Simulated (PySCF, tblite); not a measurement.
Isomers of C4H13NOSi2. Method: GFN2-xTB as coded in tblite; computed harmonic values from a numerical Hessian at the method's own geometry, unscaled. Errors from tens to a few hundred cm⁻¹ against measured bands are possible. Modes of hydrogen on silicon can be 10 to 20 % off. One conformer each.

Electronic energies: PBE0/pcSseg-1 single points on the GFN2-xTB geometries (PySCF, gas phase).

```csv
SMILES,"electronic energy, lowest = 0 (kcal/mol)"
CN(C=O)CC([SiH3])[SiH3],37.8
CC(=O)N[SiH2]CC[SiH3],9.1
C=CC[Si@@H](O)N(C)[SiH3],0.0
C=CC[Si@H](N[SiH3])OC,4.3
CC(=O)N(C)[SiH2]C[SiH3],8.4
```

**Question.** How do GFN2-xTB zero-point energies change the relative energies?

**Answer.** 
```json
{"SMILES": "C=CC[Si@@H](O)N(C)[SiH3]", "ZPE (kcal/mol)": "99.7", "of it from modes above 1550 cm⁻¹": "55.0", "electronic (kcal/mol)": "0.0", "with ZPE, lowest = 0 (kcal/mol)": "0.0", "lowest mode (cm⁻¹)": "15", "rings": "0"}
{"SMILES": "C=CC[Si@H](N[SiH3])OC", "ZPE (kcal/mol)": "99.7", "of it from modes above 1550 cm⁻¹": "54.7", "electronic (kcal/mol)": "4.3", "with ZPE, lowest = 0 (kcal/mol)": "4.2", "lowest mode (cm⁻¹)": "27", "rings": "0"}
{"SMILES": "CC(=O)N(C)[SiH2]C[SiH3]", "ZPE (kcal/mol)": "98.9", "of it from modes above 1550 cm⁻¹": "52.8", "electronic (kcal/mol)": "8.4", "with ZPE, lowest = 0 (kcal/mol)": "7.5", "lowest mode (cm⁻¹)": "29", "rings": "0"}
{"SMILES": "CC(=O)N[SiH2]CC[SiH3]", "ZPE (kcal/mol)": "99.2", "of it from modes above 1550 cm⁻¹": "53.5", "electronic (kcal/mol)": "9.1", "with ZPE, lowest = 0 (kcal/mol)": "8.5", "lowest mode (cm⁻¹)": "29", "rings": "0"}
{"SMILES": "CN(C=O)CC([SiH3])[SiH3]", "ZPE (kcal/mol)": "97.7", "of it from modes above 1550 cm⁻¹": "51.2", "electronic (kcal/mol)": "37.8", "with ZPE, lowest = 0 (kcal/mol)": "35.7", "lowest mode (cm⁻¹)": "25", "rings": "0"}
```

The zero-point energies span 2.0 kcal/mol, from `CN(C=O)CC([SiH3])[SiH3]` to `C=CC[Si@@H](O)N(C)[SiH3]`. The order is unchanged.

**Question.** And how do the electronic energies of GFN2-xTB itself compare?

**Answer.** `C=CC[Si@@H](O)N(C)[SiH3]` 0.0; `C=CC[Si@H](N[SiH3])OC` 1.2; `CC(=O)N(C)[SiH2]C[SiH3]` 11.4; `CC(=O)N[SiH2]CC[SiH3]` 15.1; `CN(C=O)CC([SiH3])[SiH3]` 33.9 kcal/mol, lowest = 0. Against the energies above, taken from the same isomer `C=CC[Si@@H](O)N(C)[SiH3]`, the largest difference is 6.0 kcal/mol.

**Question.** What do entropy and thermal enthalpy add at 298.15 K and 1 bar (rigid rotor, harmonic oscillator, one conformer each)?

**Answer.** 
```csv
SMILES,point group,symmetry number,S (cal/(mol K)),H − H(0) (kcal/mol),ZPE + H − H(0) − TS (kcal/mol)
C=CC[Si@H](N[SiH3])OC,C1,1,116.9,8.96,73.8
CC(=O)N(C)[SiH2]C[SiH3],C1,1,111.6,8.54,74.1
CC(=O)N[SiH2]CC[SiH3],C1,1,112.8,8.50,74.0
CN(C=O)CC([SiH3])[SiH3],C1,1,109.3,8.30,73.4
```

Not tabulated: `C=CC[Si@@H](O)N(C)[SiH3]` (lowest mode only 15 cm⁻¹).

Wall time of the runs with 21 atoms in the input: PBE0/pcSseg-1 NMR shielding in PySCF (5 runs), 34 s to 1.8 min each. They ran on one thread of various AMD EPYC, Arm Neoverse and Intel Xeon processors (where recorded). Some hosts were shared, so the times are rough.
